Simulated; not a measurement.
Harmonic frequencies (cm⁻¹) at PBE0-D4/def2-TZVP from the program: 101, 156, 339, 439, 442, 802, 871, 914, 922, 1002, 1036, 1057, 1221, 1231, 1412, 1882, 2570, 2602, 2647, 2699, 3038.

Problem. Which molecule is it?
A. `N#CC[SiH3]`
B. `BC=NB`
C. `BB1CN1`
D. `NB1BC1`

Solution. B.

Wall-clock times of runs on species here: PBE0-D4/def2-TZVP vibrational analysis (4 runs), 92 to 94 s each. They ran on 2 threads of AMD EPYC 7B13 or Arm Neoverse V1. Shared hosts; development build.
